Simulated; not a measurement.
Reactions of CH$_{8}$AlBSn (`[BH2][SnH2][AlH][CH3]`).

Program: an electronic-structure code. Geometries: PBE0-D4/def2-TZVP. ΔE: electronic, gas phase. CCSD(T)/CBS adds triple-zeta CCSD(T) − MP2 to the extrapolated MP2 energy (def2 sets, frozen cores). This one scheme is used for every species. DFT in def2-TZVPP. def2 core potentials past Kr. For Sn outer-core shells are correlated without core-valence functions, which leaves a few kJ/mol of doubt a bond. One conformer a species, not always the lowest.

```
                                                                                  reaction  B2PLYP (kcal/mol)  CCSD/CBS(def2) (kcal/mol)  r2SCAN-D4 (kcal/mol)  CCSD(T)/CBS(def2) (kcal/mol)
                           `[BH2][SnH2][AlH][CH3]` + SiH₄ → `[CH3][AlH][SnH2][SiH3]` + BH₃               -6.9                       -7.5                  -6.8                          -7.3
                                   `[BH2][SnH2][AlH][CH3]` + H₂ → `[CH3][AlH][SnH3]` + BH₃               -5.9                       -4.9                  -3.1                          -3.5
                                             `[BH2][SnH2][AlH][CH3]` → `C[BH][SnH2][AlH2]`               -1.3                       -1.5                  -1.7                          -1.4
                              `[BH2][SnH2][AlH][CH3]` + H₂O → `[CH3][AlH][SnH2][OH]` + BH₃               -5.2                       -3.4                  -3.0                          -3.0
`[BH2][SnH2][AlH][CH3]` + `[SiH3]CN[SiH3]` → `[BH2][SnH2][SiH3]` + `[CH3][AlH][NH]C[SiH3]`               -8.7                       -8.0                  -9.1                          -8.3
                  `[BH2][SnH2][AlH][CH3]` + `NBO` → `[BH2][SnH2][NH2]` + `[CH3][AlH][BH]O`               55.3                       54.6                  57.5                          54.4
                      `[BH2][SnH2][AlH][CH3]` + `C#C` → `[BH2][SnH2][C]#C` + `[CH3][AlH2]`                8.0                        8.7                  10.6                           9.0
       `[BH2][SnH2][AlH][CH3]` + `C[SiH](O)F` → `[CH3][AlH][SiH](O)F` + `[BH2][SnH2][CH3]`               24.2                       24.3                  25.9                          24.2
                        `[BH2][SnH2][AlH][CH3]` + NH₃ → `[BH2][SnH2][NH2]` + `[CH3][AlH2]`               15.2                       15.9                  17.6                          16.3
            `[BH2][SnH2][AlH][CH3]` + `C=C1C[SiH2]1` → `B[SiH]1CC1=C` + `[CH3][AlH][SnH3]`               -0.9                        1.1                  -2.7                           0.4
```

Largest T1 diagnostic: 0.016, for `B[SiH]1CC1=C`.

Wall-clock times of runs on species here (2 to 15 atoms): PBE0-D4/def2-TZVPP single point (24 runs), 0.05 to 4.6 s each; r2SCAN-D4/def2-TZVPP single point (24 runs), 0.2 to 7 s each; PBE0-D4/def2-TZVP relaxation (24 runs), 0.15 s to 4.4 min each; CCSD(T)/def2-TZVPP single point (24 runs), 0.1 s to 5.9 min each; PBE0-D4/def2-TZVP vibrational analysis (21 runs), 0.15 s to 3 min each. They ran on 2 to 4 threads of various AMD EPYC, Arm Neoverse and Intel Xeon processors (where recorded). Some hosts were shared, so the times are rough. The program was a development build.
